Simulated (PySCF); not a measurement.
In(H)2(Me)(AsH3) (CH₈AsIn), SMILES [AsH3].[CH3][InH2] (of its parts, which are bonded in the computed structure), neutral, multiplicity 1. Atoms are numbered in the order given.

```xyz
11

In     0.3576    -1.0946     0.0000
H      1.2449    -1.0793     1.5069
H      1.2449    -1.0793    -1.5069
C     -1.7838    -1.5740     0.0000
H     -1.9111    -2.6683     0.0000
H     -2.2781    -1.1724    -0.8972
H     -2.2781    -1.1724     0.8972
As    -0.0684     1.8865     0.0000
H     -0.8372     2.5611     1.1248
H     -0.8372     2.5611    -1.1248
H      1.0877     2.8732     0.0000
```

Geometry: B3LYP-D3(BJ)/def2-SVP. The structure was generated by enumeration; whether it is a known compound was not checked. The def2 effective core potentials stand for the cores of In; spin–orbit coupling is left out.

Level of theory: PySCF with r2SCAN/def2-TZVP.

Gas-phase values at a fixed geometry.

**Question.** Estimate the frontier levels, gap, dipole moment and polarisability. (Estimate from the structure and the level; the computed values follow.)

**Answer.** 
The highest occupied level comes out as -6.21 eV and the lowest empty level is -0.95 eV. The orbital gap is 5.26 eV, the dipole moment is 2.90 D and the quadrupole, principal values (traceless, Buckingham form, about the centre of nuclear charge) comes out as -4.67, -4.22, 8.88 D·Å. The mean static polarisability is 90.1 bohr³ (13.35 Å³). The polarisability, principal values is 79.7, 89.8, 100.8 bohr³.
